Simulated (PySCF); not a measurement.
One formula, C4H6F4, several structures.

PySCF, CAM-B3LYP/def2-SVPD, density fitting, gas phase; each molecule at its own GFN2-xTB geometry, one conformer. Singlet excitations by full TDDFT with frozen cores and triplets by Tamm–Dancoff TDDFT. 

Torsions of the conformers computed, which needn't be the lowest (atom-mapped SMILES):
- `[F:1][CH2:2][CH2:3][CH2:4][C:5]([F:6])([F:7])[F:8]`: F1–C2–C3–C4 -64°, C2–C3–C4–C5 -81°, C3–C4–C5–F6 -57°
- `[F:1][CH2:2][C@@H:3]([F:4])[C@@H:5]([F:6])[CH2:7][F:8]`: F1–C2–C3–F4 -70°, C2–C3–C5–F6 59°, C3–C5–C7–F8 -50°
- `[CH3:1][C@H:2]([CH2:3][F:4])[C:5]([F:6])([F:7])[F:8]`: C1–C2–C3–F4 67°, C1–C2–C5–F6 -58°
- `[CH3:1][C@@H:2]([F:3])[C:4]([F:5])([F:6])[CH2:7][F:8]`: C1–C2–C4–F5 -51°, C2–C4–C7–F8 -51°
- `[F:1][CH2:2][CH2:3][C@@H:4]([F:5])[CH:6]([F:7])[F:8]`: F1–C2–C3–C4 -71°, C2–C3–C4–F5 -54°, C3–C4–C6–F7 169°
- `[F:1][CH2:2][C@@H:3]([F:4])[C@H:5]([F:6])[CH2:7][F:8]`: F1–C2–C3–F4 -83°, C2–C3–C5–F6 171°, C3–C5–C7–F8 38°
- `[CH3:1][CH:2]([CH:3]([F:4])[F:5])[CH:6]([F:7])[F:8]`: C1–C2–C3–F4 -60°, C1–C2–C6–F7 180°
- `[CH3:1][C:2]([CH3:3])([F:4])[C:5]([F:6])([F:7])[F:8]`: C1–C2–C5–F6 57°
- `[CH3:1][C@:2]([F:3])([CH2:4][F:5])[CH:6]([F:7])[F:8]`: C1–C2–C4–F5 -170°, C1–C2–C6–F7 68°

Reference: `FCCCC(F)(F)F`, with HOMO energy -11.24 eV, LUMO energy 1.21 eV, lowest singlet excitation 9.30 eV, lowest triplet excitation 9.02 eV, mean polarisability 52.3 au and dipole moment 2.12 D.

Changes against it:

```
             molecule  Δ electronic energy (kcal/mol)  Δ HOMO energy (eV)  Δ LUMO energy (eV)  Δ lowest singlet excitation (eV)  Δ lowest triplet excitation (eV)  Δ mean polarisability (au)  Δ dipole moment (D)
    FCC[C@@H](F)C(F)F                           +13.2               +0.22               -0.04                             -0.11                             -0.16                         0.0                +0.86
FC[C@@H](F)[C@H](F)CF                           +21.1               +0.10               -0.01                             +0.02                             +0.04                        -0.3                -0.28
       CC(C(F)F)C(F)F                            +4.2               -0.03               +0.07                             +0.23                             +0.25                         0.0                -1.39
     CC(C)(F)C(F)(F)F                            -2.7               -0.33               -0.03                             +0.55                             +0.48                        +0.1                +0.63
    C[C@](F)(CF)C(F)F                           +11.0               +0.19               -0.02                             +0.03                             -0.02                         0.0                +0.27
```

Rows whose labels were lost:

| row | Δ electronic energy (kcal/mol) | Δ HOMO energy (eV) | Δ LUMO energy (eV) | Δ lowest singlet excitation (eV) | Δ lowest triplet excitation (eV) | Δ mean polarisability (au) | Δ dipole moment (D) |
| --- | --- | --- | --- | --- | --- | --- | --- |
| P | +19.9 | +0.21 | +0.05 | -0.07 | -0.14 | +0.3 | -2.11 |
| Q | +10.0 | +0.24 | +0.09 | -0.07 | -0.21 | +0.3 | -1.60 |
| R | +0.8 | -0.22 | +0.04 | +0.15 | +0.09 | -0.1 | -1.24 |

Question: Which row belongs to which of `FC[C@@H](F)[C@@H](F)CF`, `C[C@H](CF)C(F)(F)F` and `C[C@@H](F)C(F)(F)CF`?

Answer: P = `FC[C@@H](F)[C@@H](F)CF`, Q = `C[C@@H](F)C(F)(F)CF` and R = `C[C@H](CF)C(F)(F)F`. P and Q are told apart most clearly by the electronic energy (+19.9 against +10.0 kcal/mol); P and R are told apart most clearly by the electronic energy (+19.9 against +0.8 kcal/mol); Q and R are told apart most clearly by the electronic energy (+10.0 against +0.8 kcal/mol).

Question: Fit a straight line for the change of the lowest singlet excitation against that of the lowest triplet excitation over the labelled rows, and test it on P, Q and R.

Answer: Over the 5 labelled rows the slope is 1.01 eV/eV, the intercept +0.02 eV, r = 0.99 and the standard error 0.049 eV. P: predicted -0.12, computed -0.07 eV; Q: predicted -0.19, computed -0.07 eV; R: predicted +0.12, computed +0.15 eV. The mean miss is 0.067 eV, against 0.14 eV for guessing the labelled rows' mean: the line carries over to these rows.

Timing: 9 timed runs behind this (TDDFT CAM-B3LYP/def2-SVPD; inputs of 14 atoms) took 55 s to 2 min of wall time each (median 1.7 min), on one thread of Arm Neoverse N1 or Arm Neoverse V2. The hosts were shared with other jobs.
